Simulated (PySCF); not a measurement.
Al(Br)(Me)(OH) (CH4AlBrO), SMILES [CH3][Al]([OH])[Br]. Atoms are numbered in the order given.

```xyz
8

Al    -0.1062    -0.9480     0.0000
Br     0.0900     1.3176     0.0000
C      1.4550    -2.1031     0.0000
H      2.0858    -1.9161    -0.8859
H      1.1645    -3.1659     0.0000
H      2.0858    -1.9161     0.8859
O     -1.6680    -1.6306     0.0000
H     -2.4933    -1.1312     0.0000
```

Geometry optimised at TPSSh-D3(BJ)/def2-SVP. The structure was generated by enumeration; whether it is a known compound was not checked. One conformer was computed; it need not be the lowest.

All values below come from PBE/def2-TZVP run with PySCF.

ESP charges are fitted to the potential on shells at 1.4 to 2.0 van der Waals radii. Atomic charges (e):

| atom | Mulliken | meta-Löwdin | IAO | ESP fit |
|---|---|---|---|---|
| Al1 | 0.55 | 0.93 | 1.04 | 0.74 |
| Br2 | -0.26 | -0.31 | -0.31 | -0.29 |
| C3 | -0.56 | -0.65 | -0.82 | -0.42 |
| H4 | 0.15 | 0.14 | 0.17 | 0.08 |
| H5 | 0.15 | 0.14 | 0.17 | 0.12 |
| H6 | 0.15 | 0.14 | 0.17 | 0.08 |
| O7 | -0.49 | -0.74 | -0.79 | -0.69 |
| H8 | 0.31 | 0.35 | 0.37 | 0.37 |
